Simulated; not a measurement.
The numbers below are computed, except where a source is named.
All-electron atom: Md IV in [Xe] 4f14 5d9 5f13 6s2 6p6 (not the ground configuration).

Code: a radial shooting solver on a logarithmic mesh with Libxc functionals. Model: scalar-relativistic Kohn-Sham, PBE, spin-polarised, spherical densities, finite nucleus; open shells are filled with parallel spins first (spin-orbit coupling, left out, can overturn this in heavy ions); Fermi nuclear charge, rms radius 5.89 fm (estimated from 0.836 A^(1/3) + 0.57 fm).

Energy parts (eV):
part                       energy
total                  -968770.25
kinetic                1190310.78
electron-nucleus      -2496508.00
Hartree                 352656.50
exchange-correlation    -15229.53

Orbitals (lengths in bohr, moments of r in powers of bohr; <r^-3> diverges for s and p1/2):
| orbital | occ. | eigenvalue (eV) | <r^-3> | <r^2> |
|---|---|---|---|---|
| 1s up | 1 | -146246.6 | - | 0.0001988 |
| 1s down | 1 | -146246.6 | - | 0.0001988 |
| 2s up | 1 | -28406.41 | - | 0.002931 |
| 2s down | 1 | -28406.14 | - | 0.002931 |
| 2p up | 3 | -22734.00 | 71460 | 0.002774 |
| 2p down | 3 | -22733.76 | 71460 | 0.002774 |
| 3s up | 1 | -7403.817 | - | 0.01882 |
| 3s down | 1 | -7403.524 | - | 0.01882 |
| 3p up | 3 | -5861.797 | 17990 | 0.02105 |
| 3p down | 3 | -5861.483 | 17990 | 0.02105 |
| 3d up | 5 | -4712.051 | 1817 | 0.01770 |
| 3d down | 5 | -4711.696 | 1817 | 0.01770 |
| 4s up | 1 | -2008.355 | - | 0.08518 |
| 4s down | 1 | -2008.000 | - | 0.08518 |
| 4p up | 3 | -1506.582 | 4969 | 0.1023 |
| 4p down | 3 | -1506.275 | 4968 | 0.1023 |
| 4d up | 5 | -1068.356 | 465.7 | 0.1105 |
| 4d down | 5 | -1068.000 | 465.7 | 0.1105 |
| 4f up | 7 | -627.9665 | 107.7 | 0.1040 |
| 4f down | 7 | -627.5383 | 107.7 | 0.1039 |
| 5s up | 1 | -488.5692 | - | 0.3450 |
| 5s down | 1 | -487.1505 | - | 0.3446 |
| 5p up | 3 | -326.8824 | 1299 | 0.4464 |
| 5p down | 3 | -325.2418 | 1301 | 0.4463 |
| 5d up | 5 | -175.6151 | 103.1 | 0.5975 |
| 5d down | 4 | -173.9502 | 103.0 | 0.5985 |
| 6s up | 1 | -92.5674 | - | 1.633 |
| 6s down | 1 | -91.7642 | - | 1.643 |
| 6p up | 3 | -54.3434 | 204.4 | 2.587 |
| 6p down | 3 | -53.8757 | 201.6 | 2.609 |
| 5f up | 7 | -37.4954 | 13.38 | 1.240 |
| 5f down | 6 | -36.2205 | 13.17 | 1.269 |

The highest occupied level is 5f down at -36.221 eV. The electron density at the nucleus is 1.496e+07 e/bohr^3 (large components only).

Timing: the calculation behind this took 0.38 s of wall time on one thread (processor not recorded).
